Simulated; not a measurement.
Pt(dmpe)Me2 (C₈H₂₂P₂Pt), relaxed as a singlet with RKS PBE-D4/def2-SVP, starting from the GFN2-xTB geometry. Force threshold 0.03 eV/Å.

In the def2 sets Pt takes a core potential; there is no spin–orbit coupling.

Start:

```xyz
33

Pt   -0.085    1.201    0.657
P    -0.578   -1.063    1.051
C     0.793   -1.782    2.039
C    -2.014   -1.910    1.825
C    -0.434   -2.039   -0.522
C     0.686   -1.478   -1.388
P     0.591    0.376   -1.438
C    -0.746    0.625   -2.672
C     2.062    0.746   -2.476
H     0.774   -2.871    2.015
H     0.691   -1.435    3.066
H     1.743   -1.416    1.652
H    -1.857   -2.987    1.873
H    -2.913   -1.695    1.251
H    -2.149   -1.517    2.832
H    -1.391   -1.945   -1.045
H    -0.274   -3.099   -0.299
H     0.651   -1.889   -2.402
H     1.657   -1.736   -0.953
H    -0.585    0.018   -3.563
H    -1.704    0.375   -2.219
H    -0.767    1.679   -2.945
H     2.040    0.182   -3.408
H     2.072    1.812   -2.696
H     2.966    0.502   -1.921
C     0.571    3.108    0.301
H     1.649    3.137    0.507
H     0.107    3.902    0.888
H     0.441    3.368   -0.757
C    -0.862    1.867    2.431
H    -1.889    2.209    2.246
H    -0.326    2.695    2.899
H    -0.922    1.061    3.171
```

```json
{"step": "1", "energy (eV)": "-30451.9653", "largest force component (eV/Å)": "0.754", "SCF passes": "21"}
{"step": "2", "energy (eV)": "-30452.2198", "largest force component (eV/Å)": "0.485", "SCF passes": "27"}
{"step": "3", "energy (eV)": "-30452.2658", "largest force component (eV/Å)": "0.165", "SCF passes": "21"}
{"step": "4", "energy (eV)": "-30452.2863", "largest force component (eV/Å)": "0.100", "SCF passes": "20"}
{"step": "5", "energy (eV)": "-30452.2949", "largest force component (eV/Å)": "0.184", "SCF passes": "21"}
{"step": "6", "energy (eV)": "-30452.3021", "largest force component (eV/Å)": "0.039", "SCF passes": "21"}
{"step": "7", "energy (eV)": "-30452.3033", "largest force component (eV/Å)": "0.008", "SCF passes": "22"}
{"step": "8", "energy (eV)": "-30452.3040", "largest force component (eV/Å)": "0.022", "SCF passes": "21"}
```

Force components are those of the run's own axes.

End:

```csv
atom,x (Å),y (Å),z (Å)
Pt1,-0.084,1.081,0.594
P2,-0.458,-1.142,1.084
C3,0.810,-1.970,2.143
C4,-2.039,-1.696,1.852
C5,-0.392,-2.122,-0.514
C6,0.661,-1.529,-1.460
P7,0.504,0.339,-1.510
C8,-0.727,0.627,-2.856
C9,2.081,0.882,-2.292
H10,0.605,-3.052,2.278
H11,0.822,-1.468,3.130
H12,1.808,-1.832,1.684
H13,-2.088,-2.798,1.971
H14,-2.883,-1.350,1.224
H15,-2.134,-1.214,2.845
H16,-1.405,-2.044,-0.964
H17,-0.209,-3.199,-0.313
H18,0.594,-1.962,-2.481
H19,1.685,-1.742,-1.083
H20,-0.408,0.184,-3.822
H21,-1.702,0.197,-2.552
H22,-0.866,1.719,-2.976
H23,2.253,0.405,-3.279
H24,2.045,1.983,-2.416
H25,2.921,0.644,-1.611
C26,0.326,3.096,0.125
H27,1.422,3.273,0.222
H28,-0.186,3.793,0.820
H29,0.033,3.375,-0.912
C30,-0.659,1.763,2.502
H31,-1.629,2.301,2.408
H32,0.086,2.490,2.889
H33,-0.788,0.969,3.270
```

By distances, no bond broke or formed. The bond that changes most is Pt1–C26, from 2.05 to 2.11 Å (atoms count from 1).

The force fell under the threshold at step 7, but the optimiser went on. No frequencies were taken in this run, so the end may be a saddle point.

Hardware: 6 threads of Intel Xeon on a shared host. Wall time 38 s.
